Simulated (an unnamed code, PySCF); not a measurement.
GeFCl2Br, SMILES [F][Ge]([Cl])([Cl])[Br].

Geometry: B3LYP-D3(BJ)/def2-SVP.

Vertical ionisation energy (IE) and electron affinity (EA) in eV. Rows of orbital energies are one-electron estimates. Where ΔSCF, EOM or ADC give a negative EA the extra electron is unbound and the value depends on the basis.

```
level                                                                  IE    EA
------------------------------------------------------------------  -----  ----
−ε(HOMO), −ε(LUMO), ωB97X/def2-TZVP (PySCF)                         11.73  0.46
−ε(HOMO), −ε(LUMO), PBE/def2-TZVP (PySCF)                            7.98  3.51
ΔSCF, PBE/def2-SVPD (unnamed code), final states of multiplicity 2 and 2  10.95  1.16
```

Problem. What vertical singlet–triplet gap does ΔSCF give with PBE/def2-SVPD (unnamed code)? (The exact figures need the calculation; the answer reports its results.)

Solution. 4.48 eV (triplet above singlet where positive).
